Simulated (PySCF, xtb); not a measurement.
C2H2Cl2, SMILES Cl/C=C\Cl.

GFN2-xTB run with xtb 6.7.1 at its own geometry gives an orbital gap of 4.20 eV and a dipole moment of 1.88 D.

Geometry: ωB97X-D3(BJ)/def2-SVP.

Question: What does PBE/def2-TZVPD (PySCF) give? (An estimate is asked for; the answer gives what the named calculation found.)

Answer: gap 4.68 eV (levels -6.27 and -1.60 eV), dipole 1.74 D.
